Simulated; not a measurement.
Species: CH₃Si, charge 0, doublet. CH3Si (SMILES [CH]=[SiH2], doublet).
B3LYP-D3(BJ)/def2-TZVP minimum from the program:
```xyz
5

C     -1.1588    -0.2310    -0.0465
Si     0.4752     0.0947     0.0191
H     -2.2080    -0.4401    -0.0887
H      1.4943    -0.9666     0.1040
H      1.0136     1.4665    -0.0033
```
Charge 0, spin multiplicity 2.

Atomisation energy term by term, kcal/mol (programs: the program). Open shells are spin-unrestricted; no spin-orbit coupling. Correlated methods leave the cores frozen. Rows without X2C or -DK are non-relativistic. CBS(X,Y): correlation extrapolated as X^-3, Hartree-Fock from the larger set. A bracket is a step between two methods taken in the basis named. '+ core + X2C': CCSD(T) terms for core correlation (cc-pwCVTZ, 1s frozen past Ne) and scalar relativity (cc-pVTZ-DK). For partners of very few electrons the exact lower level stands in for a higher one. The UHF reference of CH3Si ([CH]=[SiH2], doublet) is spin-contaminated (<S^2> up to 0.40 over the pure value in the sets run).

```json
[
 {"term": "Hartree-Fock", "basis": "cc-pV(Q+d)Z", "kcal/mol": "257.01"},
 {"term": "CCSD correlation", "basis": "CBS(cc-pV(T+d)Z,cc-pV(Q+d)Z)", "kcal/mol": "83.39"},
 {"term": "(T)", "basis": "CBS(cc-pV(T+d)Z,cc-pV(Q+d)Z)", "kcal/mol": "5.53"},
 {"term": "CCSDT(Q) - CCSD(T)", "basis": "cc-pV(T+d)Z", "kcal/mol": "1.16"},
 {"term": "core correlation", "basis": "cc-pwCVTZ", "kcal/mol": "0.72"},
 {"term": "scalar relativity", "basis": "X2C, cc-pVTZ-DK", "kcal/mol": "-0.78"},
 {"term": "minus zero-point energy", "basis": "B3LYP-D3(BJ)/def2-TZVP, harmonic", "kcal/mol": "-16.73"},
 {"term": "sum: D0", "basis": "", "kcal/mol": "330.3"}
]
```

The step beyond CCSD(T) by other levels: CCSDT(Q) in cc-pV(D+d)Z 1.33 kcal/mol.
